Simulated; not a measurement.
`C[Si](F)(F)N=C=O` + H–F → `C[Si](F)(F)F` + `N=C=O` at 400 K and 1 bar (ligand exchange at the Si–N bond).

Program: an electronic-structure code. Geometries: PBE0-D4/def2-TZVP. ΔE: electronic, gas phase. CCSD(T)/CBS is the MP2 limit (def2-TZVPP, def2-QZVPP) plus CCSD(T) − MP2 in def2-TZVPP, frozen cores. This one scheme is used for every species. One conformer a species, not always the lowest.

| species | CCSD(T)/CBS energy (Eh) | H − E (kJ/mol) | S (J/(mol·K)) |
| --- | --- | --- | --- |
| `C[Si](F)(F)N=C=O` | -696.65556 | 188.5 | 431.5 |
| H–F | -100.39570 | 36.5 | 182.2 |
| `C[Si](F)(F)F` | -628.55041 | 150.3 | 344.4 |
| `N=C=O` | -168.51995 | 72.4 | 252.4 |

H − E and S are ideal-gas, rigid-rotor, harmonic terms from PBE0-D4/def2-TZVP, for one conformer and one mirror image of each species. 1 Eh = 2625.50 kJ/mol, R = 8.31446 J/(mol·K).

**Question.** By hand: ΔE, ΔH, ΔS and ΔG.

**Answer.** ΔE = (-628.55041) + (-168.51995) − (-696.65556) − (-100.39570) = -0.01910 Eh = -50.1 kJ/mol. Δ(H − E) = 150.3 + 72.4 − 188.5 − 36.5 = -2.3, so ΔH = -52.4 kJ/mol. ΔS = 344.4 + 252.4 − 431.5 − 182.2 = -16.9 J/(mol·K). ΔG = -52.4 − 400 × (-16.9)/1000 = -45.6 kJ/mol.

**Question.** By hand: the equilibrium constant, and the temperature at which ΔG would vanish if ΔH and ΔS stayed fixed.

**Answer.** log₁₀ K = −ΔG/(RT ln 10) = 6.0. ΔG = 0 at ΔH/ΔS = 3101 K, far beyond where these terms or the molecules hold.

ΔH outweighs TΔS. A doubt of 5 kJ/mol in ΔE shifts log₁₀ K by 0.7 here. Other conformers and mirror images would add mixing entropy, several J/(mol·K) or more a flexible species. Modes under 60 cm⁻¹, often nearly free rotors, make the harmonic entropy too high. These are equilibria of isolated gas molecules and say nothing of rates. Largest T1 diagnostic: 0.018 (customary marks: 0.02 for closed shells, 0.045 for open ones).

Wall times of runs on species here (2 to 10 atoms): PBE0-D4/def2-TZVPP single point (4 runs), 0.15 to 4.4 s each on 2 to 4 threads; PBE0-D4/def2-TZVP relaxation (4 runs), 0.76 to 94 s each on 2 to 4 threads; CCSD(T)/def2-QZVPP single point (2 runs), 0.75 to 28 s each on 2 threads; MP2/def2-QZVPP single point (2 runs), 13 to 29 s each on 2 to 4 threads; CCSD(T)/def2-TZVPP single point (4 runs), 0.25 s to 6.5 min each on 2 to 4 threads; PBE0-D4/def2-TZVP vibrational analysis (4 runs), 1.2 s to 3.6 min each on 2 to 4 threads. The processor wasn't recorded. The program was a development build.
